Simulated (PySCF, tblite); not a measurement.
Isomers of C5H5FN2. Method: GFN2-xTB as coded in tblite; computed harmonic values from a numerical Hessian at the method's own geometry, unscaled. Against measured fundamentals such values can be off by several per cent, at times by over 20. One conformer each.

Electronic energies: PBE0/pcSseg-1 single points on the GFN2-xTB geometries (PySCF, gas phase).

```json
{"SMILES": "Nc1cncc(F)c1", "electronic energy, lowest = 0 (kJ/mol)": "4.9"}
{"SMILES": "Cc1nccnc1F", "electronic energy, lowest = 0 (kJ/mol)": "0.0"}
{"SMILES": "FCc1ccnnc1", "electronic energy, lowest = 0 (kJ/mol)": "128.0"}
{"SMILES": "C=Cn1ccc(F)n1", "electronic energy, lowest = 0 (kJ/mol)": "118.3"}
```

How do GFN2-xTB zero-point energies change the relative energies?

```json
{"SMILES": "Cc1nccnc1F", "ZPE (kJ/mol)": "243.8", "of it from modes above 1550 cm⁻¹": "100.8", "electronic (kJ/mol)": "0.0", "with ZPE, lowest = 0 (kJ/mol)": "0.0", "lowest mode (cm⁻¹)": "61", "rings": "1"}
{"SMILES": "Nc1cncc(F)c1", "ZPE (kJ/mol)": "245.1", "of it from modes above 1550 cm⁻¹": "116.0", "electronic (kJ/mol)": "4.9", "with ZPE, lowest = 0 (kJ/mol)": "6.2", "lowest mode (cm⁻¹)": "203", "rings": "1"}
{"SMILES": "C=Cn1ccc(F)n1", "ZPE (kJ/mol)": "244.6", "of it from modes above 1550 cm⁻¹": "113.7", "electronic (kJ/mol)": "118.3", "with ZPE, lowest = 0 (kJ/mol)": "119.1", "lowest mode (cm⁻¹)": "107", "rings": "1"}
{"SMILES": "FCc1ccnnc1", "ZPE (kJ/mol)": "243.8", "of it from modes above 1550 cm⁻¹": "90.3", "electronic (kJ/mol)": "128.0", "with ZPE, lowest = 0 (kJ/mol)": "128.0", "lowest mode (cm⁻¹)": "48", "rings": "1"}
```

The zero-point energies span 1.3 kJ/mol, from `Cc1nccnc1F` to `Nc1cncc(F)c1`. The order is unchanged.

And how do the electronic energies of GFN2-xTB itself compare?

`Cc1nccnc1F` 0.0; `Nc1cncc(F)c1` 5.9; `C=Cn1ccc(F)n1` 65.6; `FCc1ccnnc1` 96.5 kJ/mol, lowest = 0. Against the energies above, taken from the same isomer `Cc1nccnc1F`, the largest difference is 52.7 kJ/mol.

What do entropy and thermal enthalpy add at 298.15 K and 1 bar (rigid rotor, harmonic oscillator, one conformer each)?

```json
{"SMILES": "Cc1nccnc1F", "point group": "Cs", "symmetry number": "1", "S (J/(mol K))": "350.1", "H − H(0) (kJ/mol)": "20.94", "ZPE + H − H(0) − TS (kJ/mol)": "160.4"}
{"SMILES": "C=Cn1ccc(F)n1", "point group": "Cs", "symmetry number": "1", "S (J/(mol K))": "342.7", "H − H(0) (kJ/mol)": "20.34", "ZPE + H − H(0) − TS (kJ/mol)": "162.8"}
{"SMILES": "FCc1ccnnc1", "point group": "Cs", "symmetry number": "1", "S (J/(mol K))": "348.2", "H − H(0) (kJ/mol)": "20.28", "ZPE + H − H(0) − TS (kJ/mol)": "160.3"}
```

Not tabulated: `Nc1cncc(F)c1` (point group not settled).

Wall times with 13 atoms in the input, where recorded: PBE0/pcSseg-1 NMR shielding in PySCF (4 runs), 18 to 50 s each. They ran on one thread of Arm Neoverse N1 or Intel Xeon 6975P-C (where recorded). Each time covers all that its run computed. Some hosts were shared with other jobs, which can slow a run.
